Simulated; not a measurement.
All-electron atom: the astatine ion At7+ in [Xe] 4f14 5d10. Calculated with a radial shooting solver on a logarithmic mesh with Libxc functionals: Dirac Kohn-Sham, BLYP, spin-unpolarised, spherical densities, point nucleus.

X-ray form factor f0, the Fourier transform of the density (f0(0) = 78):

sin(theta)/lambda (1/angstrom)  f0 (electrons)
0.05                                    77.511
0.1                                     76.087
0.15                                    73.854
0.2                                     70.994
0.25                                    67.717
0.3                                     64.228
0.4                                     57.283
0.5                                     51.066
0.6                                     45.856
0.8                                     37.913
1                                       31.895
1.25                                    25.855
1.5                                     21.273
2                                       15.934

Cost: the run behind this took 0.19 s (wall time) on one thread (processor not recorded).
